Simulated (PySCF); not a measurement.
## Computed structure and properties of [Dy(HCOO)3]−

System: [Dy(HCOO)3]− (singlet in the valence; each metal's 4f electrons, 10 of them, lie in its core potential, out of spins and levels); start: displaced along the imaginary mode (D3). Method: PySCF 2.14.0, RKS PBE0, Dy lcecp-0-SVP with ECP56, O def2-SVP, C def2-SVP, H def2-SVP; non-relativistic Hamiltonian with scalar-relativistic core potentials where named; density fitting; no spin-orbit coupling.

Input of the relaxation:

```python
mol = gto.M(atom='''
Dy     0.00000     0.00000     0.00000
O      2.28557    -0.24999     1.11346
O      2.28556     0.25001    -1.11346
C      2.85917     0.00002    -0.00000
H      3.98426     0.00002    -0.00000
O     -0.92629     2.10435     1.11346
O     -1.35930     1.85435    -1.11346
C     -1.42960     2.47610    -0.00000
H     -1.99215     3.45046    -0.00000
O     -1.35928    -1.85436     1.11346
O     -0.92626    -2.10436    -1.11346
C     -1.42957    -2.47612     0.00000
H     -1.99211    -3.45048     0.00000''',
    basis={'Dy': 'lcecp-0-SVP', 'O': 'def2-SVP', 'C': 'def2-SVP', 'H': 'def2-SVP'},
    ecp={'Dy': 'lcecp-0-SVP'},
    charge=-1, spin=0)
mf = dft.RKS(mol, xc='PBE0')
mf.grids.atom_grid = (50, 194)  # f atoms: unpruned, at least (60, 302)
mf = mf.density_fit()  # fitting sets: Dy AutoAux, O def2-universal-JKFIT, C def2-universal-JKFIT, H def2-universal-JKFIT
mf.conv_tol = 1e-08; mf.max_cycle = 55
mf.kernel(dm0)  # dm0: converged density of the start geometry
# quasi-Newton relaxation in Cartesian coordinates to a largest gradient under 0.00045 Eh/bohr, steps kept in the point group
```

Run from Python with OMP_NUM_THREADS=4; the lines above give its settings. Where DIIS fails, smearing, a level shift and second-order steps follow.
It took 2 min on 4 threads of AMD EPYC (Zen 3), on a shared host, from the converged density of the start.

Course of the relaxation:

```csv
step,energy above end (eV),largest force component within the symmetry (eV/Å)
0,0.1501,1.713
1,0.0404,0.869
2,0.0006,0.078
3,0.0002,0.012
4,0.0001,0.012
5,0.0000,0.015
```

Relaxed geometry (D3):

```xyz
13

Dy    0.0000    0.0000    0.0000
O     2.2830   -0.2493    1.0850
O     2.2829    0.2493   -1.0850
C     2.8566    0.0000    0.0000
H     3.9816    0.0000    0.0000
O    -0.9256    2.1017    1.0850
O    -1.3574    1.8524   -1.0850
C    -1.4283    2.4739    0.0000
H    -1.9908    3.4482    0.0000
O    -1.3573   -1.8525    1.0850
O    -0.9256   -2.1017   -1.0850
C    -1.4283   -2.4739    0.0000
H    -1.9908   -3.4482    0.0000
```

```
       contact      Å
 Dy1–O3 (HCOO)  2.540
 Dy1–O7 (HCOO)  2.540
Dy1–O10 (HCOO)  2.540
```

On the finer grid (75, 302):

| Property | Result |
| --- | --- |
| HOMO | not given (4f levels lie in the core) |
| LUMO | not given (4f levels lie in the core) |
| Dipole about the centre of mass | 0.00 D |
| Set of Mulliken populations of Dy1 outside the core potential | s 2.26, p 6.27, d 0.64, f 0.02 |
| D3(BJ) dispersion energy (not in the energies) | -0.246 eV |

```csv
atom,Mulliken (e),Löwdin (e),spin (e)
Dy1,0.81,0.48,0.00
O2,-0.44,-0.28,0.00
O3,-0.44,-0.28,0.00
C4,0.31,0.08,0.00
H5,-0.03,-0.02,0.00
O6,-0.44,-0.28,0.00
O7,-0.44,-0.28,0.00
C8,0.31,0.08,0.00
H9,-0.03,-0.02,0.00
O10,-0.44,-0.28,0.00
O11,-0.44,-0.28,0.00
C12,0.31,0.08,0.00
H13,-0.03,-0.02,0.00
```

The 4f levels lie in the core potential and are missing. Their spin isn't counted.

On the grid (50, 194), as all that follows. Harmonic modes: a minimum within the noise of the softest modes; lowest 41 cm⁻¹ (negative: unstable), highest 2888 cm⁻¹, zero-point energy 1.868 eV.

Taking off one HCOO (charge -1, singlet; the rest: singlet) in vacuum, both parts rigid, costs 3.73 eV; the small basis without counterpoise inflates it.

Rigid scan of HCOO along the line from its metal, all other atoms held (where the atom bridges, its other bond changes as well):

| distance to the donors' midpoint (Å) | energy (eV) |
| --- | --- |
| 1.98 | 0.440 |
| 2.08 | 0.172 |
| 2.18 | 0.038 |
| 2.28 | 0.000 |
| 2.38 | 0.029 |
| 2.48 | 0.103 |
| 2.68 | 0.332 |
| 2.98 | 0.750 |
| 3.38 | 1.290 |
| 3.88 | 1.845 |

One start shape was tried, so this needn't be the lowest isomer.

An lcecp potential fixes the number of 4f electrons, so in runs with it no electron can move into or out of that shell; real Dy(II) is rare or takes another configuration.
